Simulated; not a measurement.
Family: H-ended Si [110] rods of face-fused adamantane cages. Gas-phase values, no solvent. Each species was relaxed from one start; no search for lower structures was made at this level.

The LUMO from two functionals at the same geometries (PBE-D3(BJ)/def2-SVP), both: PBE-D3(BJ)/def2-SVP and PBE0-D3(BJ)/def2-SVP.

```tsv
species	PBE-D3(BJ)/def2-SVP (eV)	PBE0-D3(BJ)/def2-SVP (eV)
Si10H16 rod of 1 cage	-1.83	-1.16
Si14H20 rod of 2 cages	-1.91	-1.25
Si18H24 rod of 3 cages	-2.07	-1.43
Si22H28 rod of 4 cages	-2.22	-1.60
Si30H36 rod of 6 cages	-2.47	-1.88
```

Over these rows, drawn at random from the members with no instability flagged (it was tested for open shells, ions and some series alone), PBE minus PBE0-D3(BJ): mean -0.64 eV, from -0.67 eV to -0.59 eV.
